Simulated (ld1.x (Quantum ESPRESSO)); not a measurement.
## PBE ultrasoft dataset for bromine (Br), scalar-relativistic all-electron reference.

* Element: bromine
* Generator: ld1.x (Quantum ESPRESSO) 7.5
* Type: ultrasoft
* Functional: PBE
* Relativity: scalar-relativistic
* Frozen core: [Ar]
* Valence charge: 17
* Reference configuration: 3d10 4s1.5 4p5.5
* Partial waves: 4s (bound): rcut 1.15, rcutus 1.55 bohr; 4s channel at -0.7 Ry: rcut 1.15, rcutus 1.55 bohr; 4p (bound): rcut 1.65, rcutus 1.95 bohr; 4p channel at 4 Ry: rcut 1.65, rcutus 1.95 bohr; 3d (bound): rcut 0.55, rcutus 0.75 bohr; 3d channel at -2.05 Ry: rcut 0.55, rcutus 0.75 bohr; 4f channel at -0.05 Ry: rcut 1.25, rcutus 1.45 bohr; 4f channel at 2.4 Ry: rcut 1.25, rcutus 1.45 bohr
* Local potential: all-electron potential smoothed inside 0.55 bohr (lloc = -1)
* Core correction: a·sin(br)/r model core, default radius (core density twice the valence density)
* Augmentation charge: PSQ, radius 0.65 bohr

(1) Does this generation succeed?

Results:

(1) No. ld1.x (Quantum ESPRESSO) 7.5 stopped with "find_q: too many iterations": no Bessel wave vectors were found that match the logarithmic derivative at the chosen radius.

Cost: the calculation behind this lasted 0.19 s of wall time on one thread (processor not recorded).
